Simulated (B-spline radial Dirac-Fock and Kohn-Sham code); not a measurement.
Method: relaxed Dirac-Fock hole states (ΔSCF) with Breit and QED corrections and a finite nucleus. Computed with a radial finite-basis atomic code. Free neutral atoms.

Question: Order these X-ray lines by photon energy, lowest first.
A. Zr Kβ2''
B. Th Lγ3
C. Re Lβ6
D. Bi Lβ7
E. Os Lβ3
F. Am Lβ7

Answer: C (9904.2 eV), E (10511.8 eV), D (13250.6 eV), A (17966.9 eV), F (18136.9 eV), B (19504.0 eV).
